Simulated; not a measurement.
Reaction (ligand exchange at a Zn–C bond): `[CH3][Zn][N](C)C` + HCl → `C[N](C)[Zn][Cl]` + CH₄

Computed with an electronic-structure code on PBE0-D4/def2-TZVP structures; ΔE is electronic, products minus reactants. CBS: MP2 limit from def2 TZ/QZ plus the TZ coupled-cluster correction, frozen cores. This one scheme is used for every species. DFT in def2-TZVPP. Scalar relativity is left out up to krypton. One conformer a species, not always the lowest.

```csv
level,ΔE (kJ/mol),difference from CCSD(T)/CBS
BLYP-D4,-142.4,10.6
r2SCAN-D4,-150.7,2.3
B97M-V,-154.1,-1.1
CAM-B3LYP-D4,-151.8,1.2
PBE-QIDH,-153.9,-0.9
revPBE,-141.9,11.1
BLYP,-144.1,8.9
HF/def2-SVP,-183.3,-30.3
MP2/def2-TZVPP,-144.9,8.1
CCSD/CBS(def2),-157.5,-4.5
CCSD(T)/CBS,-153.0,0
```

(1) What do rigid-rotor, harmonic-oscillator terms from PBE0-D4/def2-TZVP frequencies (298.15 K, 1 bar) make of the CCSD(T)/CBS value? (An estimate is asked.)

Largest T1 diagnostic among the species: 0.014.

Results:

(1) The program gave: ΔZPE = +10.1 kJ/mol, ΔH = -144.0 kJ/mol, ΔS = -24 J/(mol·K), ΔG = -136.8 kJ/mol. Modes under 50 cm⁻¹ make the entropy rough.

From PBE to PBE0 (25 % exact exchange), in def2-TZVPP and without D4, ΔE moves by −10.0 kJ/mol. Leaving LDA and LC-ωPBE aside and taking each functional with its dispersion term where it has one, the values, not all of them listed here, spread over 25.0 kJ/mol, from BHLYP-D4 to revPBE-D4. LDA lies +8.3 kJ/mol from PBE without D4.

Wall times of runs on species here (2 to 14 atoms): CCSD(T)/def2-SVP single point (2 runs), 0.1 to 0.2 s each on 2 threads; PBE0-D4/def2-TZVP vibrational analysis (4 runs), 1.5 s to 2.3 min each on 2 to 8 threads, plus one NVIDIA H100 GPU for one of the runs. The processor was Arm Neoverse V2 (where recorded). Some hosts and some GPUs were shared, so the times are rough. The program was a development build.
